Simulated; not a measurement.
`[BH2][SnH2][OH]` + `CNC` → `C[N](C)[SnH2][OH]` + BH₃  (cleavage of the Sn–B bond)

Computed with an electronic-structure code on PBE0-D4/def2-TZVP structures; ΔE is electronic, products minus reactants. CCSD(T)/CBS is the MP2 limit (def2-TZVPP, def2-QZVPP) plus CCSD(T) − MP2 in def2-TZVPP, frozen cores. This one scheme is used for every species. Elements past krypton have def2 core potentials. For Sn outer-core shells are correlated without core-valence functions, which leaves a few kJ/mol of doubt a bond. Each species was taken in one conformer, which may not be the lowest.

`[BH2][SnH2][OH]`:

Z-matrix (Å, degrees):
```
Sn
O 1 1.979
B 1 2.246 2 110.8
H 1 1.705 2 101.6 3 -123.1
H 1 1.718 2 107.1 3 122.3
H 2 0.959 1 112.8 3 -47.1
H 3 1.194 1 120.6 2 -169.4
H 3 1.194 1 120.8 2 11.5
```

`CNC`:

Cartesian coordinates in Å:
```
C -0.628 -0.351 0.971
N 0.631 -0.125 0.301
C 0.469 0.233 -1.089
H -0.456 -0.562 2.028
H -1.120 -1.226 0.536
H -1.335 0.494 0.896
H 1.151 0.596 0.782
H 0.036 -0.611 -1.634
H 1.442 0.448 -1.535
H -0.189 1.104 -1.255
```

`C[N](C)[SnH2][OH]`:

Cartesian coordinates in Å:
```
C -0.295 -0.535 1.610
N -0.058 -0.301 0.208
C 0.994 -1.126 -0.333
Sn -0.358 1.528 -0.584
O -0.861 1.164 -2.449
H 0.590 -0.350 2.241
H -0.595 -1.579 1.776
H -1.107 0.098 1.979
H 1.969 -0.967 0.156
H 0.742 -2.189 -0.215
H 1.118 -0.941 -1.403
H -1.640 2.222 0.305
H 1.031 2.501 -0.778
H -1.529 0.477 -2.512
```

BH₃:

```xyz
4

B     0.000    0.000    0.000
H     0.390   -0.110    1.122
H    -1.110    0.385   -0.211
H     0.720   -0.274   -0.912
```

```json
{"species": "`[BH2][SnH2][OH]`", "SCS-MP2/def2-TZVPP energy (Eh)": "-316.47095"}
{"species": "`CNC`", "SCS-MP2/def2-TZVPP energy (Eh)": "-134.87820"}
{"species": "`C[N](C)[SnH2][OH]`", "SCS-MP2/def2-TZVPP energy (Eh)": "-424.82812"}
{"species": "BH₃", "SCS-MP2/def2-TZVPP energy (Eh)": "-26.52681"}
```

Q: Work out ΔE.

A: ΔE = (-424.82812) + (-26.52681) − (-316.47095) − (-134.87820) = -0.00578 Eh = -0.16 eV. CCSD(T)/CBS gives -0.12 eV.

Largest T1 diagnostic among the species: 0.014.

The D4 term adds −0.11 eV with B3LYP and −0.06 eV with PBE0; it sums over pairs of atoms, weighted by their polarisabilities, and B3LYP, whose exchange is more repulsive, gets the larger term. In def2-TZVPP, CCSD(T) changes the Hartree–Fock value by −0.08 eV (the triples alone add −0.03 eV) and MP2 changes it by −0.17 eV.

B3LYP here is the variant with VWN-RPA as its local correlation; programs differ in this.

Wall-clock times of runs on species here (4 to 14 atoms): PBE0-D4/def2-TZVPP single point (4 runs), 0.45 to 1.8 s each on 2 threads, plus one NVIDIA H100 GPU for one of the runs; CCSD(T)/def2-QZVPP single point, 4.6 s on 2 threads; MP2/def2-QZVPP single point (3 runs), 3.3 to 12 s each on 2 threads, plus one NVIDIA H100 GPU for one of the runs; PBE0-D4/def2-TZVP relaxation (4 runs), 2 to 23 s each on 2 threads, plus one NVIDIA H100 GPU for one of the runs; CCSD(T)/def2-TZVPP single point (4 runs), 0.85 to 57 s each on 2 threads, plus one NVIDIA H100 GPU for one of the runs; PBE0-D4/def2-TZVP vibrational analysis (3 runs), 3.5 to 72 s each on 2 threads. They ran on AMD EPYC 7R13 or Arm Neoverse V2 (where recorded). Some hosts and some GPUs were shared, so the times are rough. The program was a development build.
